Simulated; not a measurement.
`C=N[SiH](N)[SiH3]`, relaxed with RKS PBE0-D4/def2-TZVP in the Gaussian-basis code of the program from a PBE-D4/def2-SVP geometry. The force threshold is 0.005 eV/Å; the program also tests the step.

Charge 0, multiplicity 1.

Start:

```xyz
13

C     0.940   -2.260    0.473
N     1.030   -1.027    0.170
Si   -0.270   -0.022   -0.513
N     0.226    0.917   -1.892
Si   -0.821    1.472    1.218
H     1.809   -2.801    0.920
H     0.022   -2.891    0.325
H    -1.444   -0.864   -0.969
H     0.977    1.600   -1.763
H     0.341    0.436   -2.789
H     0.329    2.415    1.461
H    -2.033    2.289    0.857
H    -1.107    0.735    2.501
```

Question: How much energy does the relaxation release, and in how many steps? (Best estimate.)

Answer: The calculation gave: 7.10 kJ/mol, in 10 steps, 2 of them rejected.

Question: Which bonds change most? (An estimate is asked.)

Answer: Computed: Si3–N4 from 1.740 to 1.712 Å; N2–Si3 from 1.779 to 1.752 Å; C1–H7 from 1.124 to 1.103 Å; C1–H6 from 1.117 to 1.097 Å.

Question: Give the relaxed structure. (An estimate is asked.)

Answer: Computed: 
```xyz
13

C     0.907   -2.251    0.440
N     1.044   -1.024    0.205
Si   -0.220   -0.018   -0.475
N     0.272    0.868   -1.855
Si   -0.816    1.484    1.219
H     1.725   -2.829    0.889
H    -0.009   -2.824    0.220
H    -1.364   -0.881   -0.906
H     0.954    1.604   -1.770
H     0.345    0.408   -2.749
H     0.260    2.496    1.411
H    -2.072    2.200    0.866
H    -1.025    0.768    2.507
```

Wall time of a run on this molecule (13 atoms): PBE0-D4/def2-TZVP relaxation, 46 s. It ran on 4 threads of Arm Neoverse V1. The host was shared, and the program was a development build.
